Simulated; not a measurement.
Mulliken charges of CH4FGaS (`FC[S][GaH2]`) from ωB97M-V/def2-TZVPP (PBE0-D4/def2-TZVP geometry).

| atom | x (Å) | y (Å) | z (Å) | charge (e) |
| --- | --- | --- | --- | --- |
| F1 | 1.716 | 0.639 | -0.882 | -0.214 |
| C2 | 0.894 | 1.003 | 0.158 | -0.022 |
| S3 | 0.431 | -0.419 | 1.170 | -0.176 |
| Ga4 | -1.160 | -1.294 | -0.074 | 0.173 |
| H5 | 0.013 | 1.489 | -0.261 | 0.129 |
| H6 | 1.442 | 1.694 | 0.801 | 0.136 |
| H7 | -1.595 | -0.454 | -1.317 | -0.024 |
| H8 | -1.742 | -2.657 | 0.404 | -0.002 |

Problem. By hand: the dipole of these point charges (1 e Å = 4.8032 D).

Solution. Σ q r = (-0.424, 0.130, 0.073) e Å, of length 0.449 e Å = 2.16 D.

Problem. How does the dipole of the full density compare? (An estimate is asked.)

Solution. Computed: (-0.308, 0.134, 0.019) e Å, 1.62 D; the point charges give 1.33 times that, at 9° from its direction.

Point charges leave out the atoms' own dipoles, such as those of lone pairs, and Mulliken's split depends on the basis, so the two needn't agree.

Wall-clock times of runs on this molecule (8 atoms): PBE0-D4/def2-TZVPP single point, 1.9 s; B97M-V/def2-TZVPP single point, 6 s; PBE0-D4/def2-TZVP relaxation, 54 s; PBE0-D4/def2-TZVP vibrational analysis, 73 s. They ran on 4 threads of Arm Neoverse V2. The hosts were shared with other jobs. The program was a development build.
